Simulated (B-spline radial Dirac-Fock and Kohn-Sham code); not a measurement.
# Compton profile of Po²⁶⁺

System: the Po²⁶⁺ ion, [Kr] 4d10 4f12.

Level of theory: the impulse approximation on configuration-average Dirac-Fock orbitals; a radial B-spline solver. pz is in atomic units of momentum; subshell profiles are per electron, for a selection of subshells; open shells are spread over both j values by their weights.

```csv
pz,J total,J 3s1/2,J 3p1/2,J 3p3/2,J 4f7/2
0,2.922,0.0665,0.0389,0.0424,0.0531
0.5,2.915,0.0661,0.0389,0.0424,0.0531
0.6,2.912,0.0660,0.0389,0.0424,0.0531
0.8,2.904,0.0656,0.0389,0.0424,0.0531
1,2.894,0.0651,0.0389,0.0424,0.0531
1.2,2.882,0.0644,0.0389,0.0424,0.0531
1.4,2.867,0.0637,0.0389,0.0424,0.0531
1.6,2.849,0.0629,0.0389,0.0424,0.0531
1.8,2.829,0.0620,0.0388,0.0423,0.0531
2,2.806,0.0610,0.0388,0.0423,0.0531
2.5,2.738,0.0581,0.0387,0.0422,0.0531
3,2.651,0.0548,0.0386,0.0419,0.0529
4,2.424,0.0472,0.0379,0.0410,0.0518
5,2.142,0.0391,0.0368,0.0394,0.0490
7,1.545,0.0241,0.0328,0.0338,0.0378
10,0.9186,0.0101,0.0234,0.0220,0.0191
15,0.4602,0.00514,0.00879,0.00681,0.00447
20,0.2607,0.00476,0.00269,0.00224,0.00100
30,0.1025,0.00156,0.00143,0.00172,6.33e-05
40,0.04834,0.000310,0.00113,0.00107,5.99e-06
60,0.01563,0.000160,0.000356,0.000233,< 1e-6
100,0.003453,6.66e-05,3.69e-05,1.43e-05,< 1e-6
```

J(0) = 2.922. The 4d5/2 subshell gives the largest part, 14 %.

Mean momentum ⟨p⟩ by subshell (a.u.): 1s1/2 94.3, 2s1/2 33.6, 2p1/2 44.0, 2p3/2 37.2, 3s1/2 16.9, 3p1/2 20.1, 3p3/2 18.1, 3d3/2 21.8, 3d5/2 21.1, 4s1/2 9.03, 4p1/2 10.2, 4p3/2 9.37, 4d3/2 10.5, 4d5/2 10.3, 4f5/2 11.2, 4f7/2 11.0.

Values without a named source are computed, but for edge energies of neutral atoms, which are taken from tables.
